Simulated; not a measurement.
CH₃CuNPS⁺, that is Cu(PH3)(NCS) with one electron fewer. Charge 1, multiplicity 2. Geometry PBE-D4/def2-SVP, that of the neutral singlet; atoms count from 1.

| atom | x (Å) | y (Å) | z (Å) |
| --- | --- | --- | --- |
| Cu1 | -0.0989 | 0.1263 | 0.0122 |
| P2 | 1.2173 | -1.5608 | -0.1802 |
| H3 | 1.2208 | -2.3173 | -1.3955 |
| H4 | 1.0952 | -2.6570 | 0.7322 |
| H5 | 2.6310 | -1.3676 | -0.0659 |
| N6 | -1.2024 | 1.5421 | 0.1745 |
| C7 | -1.9401 | 2.4874 | 0.2868 |
| S8 | -2.9229 | 3.7467 | 0.4359 |

(1) Estimate the Mulliken populations from the PBE0/def2-TZVP orbitals of the program.

(2) Where does the spin sit?

(3) And the Mayer bond orders between bonded heavy atoms (over 0.3)?

## Answers

(1) 
| atom | charge (e) | spin (α − β) | d electrons |
| --- | --- | --- | --- |
| Cu1 | -0.12 | 0.05 | 9.78 |
| P2 | 0.07 | 0.00 | – |
| H3 | 0.17 | 0.00 | – |
| H4 | 0.17 | 0.00 | – |
| H5 | 0.17 | 0.00 | – |
| N6 | 0.08 | 0.39 | – |
| C7 | 0.24 | -0.20 | – |
| S8 | 0.23 | 0.76 | – |
Mulliken values and Mayer orders depend strongly on the basis.

(2) Summed by element: Cu 0.05, P 0.00, H 0.00, N 0.39, C -0.20, S 0.76, of 1 unpaired in all. Largest on single atoms: S8 0.76, N6 0.39, C7 -0.20.

(3) Cu1–P2 0.95 (2.15 Å); Cu1–N6 0.92 (1.80 Å); N6–C7 2.12 (1.20 Å); C7–S8 1.67 (1.60 Å).
